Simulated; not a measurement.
C2H4FSi2 (`F[SiH2]C#C[SiH2]`) radical. Charge 0, multiplicity 2. The structure was optimised at the PBE0-D4/def2-TZVP level.

```xyz
9

F    -0.307   -1.411    2.731
Si    0.082   -1.727    1.216
C    -0.013   -0.198    0.238
C    -0.062    0.801   -0.460
Si   -0.184    2.365   -1.348
H    -0.884   -2.713    0.688
H     1.467   -2.245    1.193
H    -1.233    2.320   -2.394
H     1.134    2.807   -1.863
```

Task: What is the dipole moment at ωB97M-V/def2-TZVPP? (Best estimate.)

Result: The calculation gave: 1.42 D, with components (0.23, 0.33, -1.36) D in this frame, pointing from negative to positive charge.

Task: And with PBE, r2SCAN, B3LYP? (An estimate is asked.)

Result: Computed: PBE 1.47 D, r2SCAN 1.48 D, B3LYP 1.50 D.

Task: Give the Mulliken charges with ωB97M-V, B3LYP, r2SCAN in def2-TZVPP. (An estimate is asked.)

Result: Computed: 
```csv
atom,ωB97M-V,B3LYP,r2SCAN
F1,-0.31,-0.32,-0.32
Si2,0.56,0.63,0.67
C3,-0.20,-0.20,-0.28
C4,-0.13,-0.11,-0.14
Si5,0.14,0.23,0.31
H6,-0.04,-0.07,-0.08
H7,-0.04,-0.07,-0.08
H8,0.00,-0.03,-0.04
H9,0.00,-0.03,-0.04
```

B3LYP here is the variant with VWN-RPA as its local correlation; programs differ in this.

Wall-clock times of runs on this molecule (9 atoms): PBE0-D4/def2-TZVPP single point, 1.9 s; B97M-V/def2-TZVPP single point, 3.6 s; wB97M-V/def2-TZVPP single point, 5.5 s; PBE0-D4/def2-TZVP relaxation, 10 s; PBE0-D4/def2-TZVP vibrational analysis, 48 s. They ran on 4 threads of AMD EPYC 9R45. The hosts were shared, so the times are rough. The program was a development build.
